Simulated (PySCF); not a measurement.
Method: PBE-D3(BJ)/def2-TZVP // B3LYP-D3(BJ)/def2-TZVP in PySCF. Isolated molecules, 0 K electronic values unless said otherwise. One relaxed conformer stands for a flexible species; it need not be the lowest. Excitations are Tamm–Dancoff values on a coarser integration grid. The basis has no diffuse functions, so Rydberg states are missing or too high.

Reference species (SMILES): `BB(C)C` (neutral, multiplicity 1).

```yaml
T1 excitation (TDA): 3.44 eV
HOMO: -6.35 eV
HOMO–LUMO gap: 3.90 eV
```

Changed species: `B(C)BC` (C–B–B–C torsion 90°).

**Question.** What does the change do to the T1 excitation (TDA), HOMO and HOMO–LUMO gap?

**Answer.** the T1 excitation (TDA) increases by 0.38 eV, to 3.82 eV; the HOMO rises by 0.14 eV, to -6.21 eV; the HOMO–LUMO gap rises by 0.37 eV, to 4.27 eV.
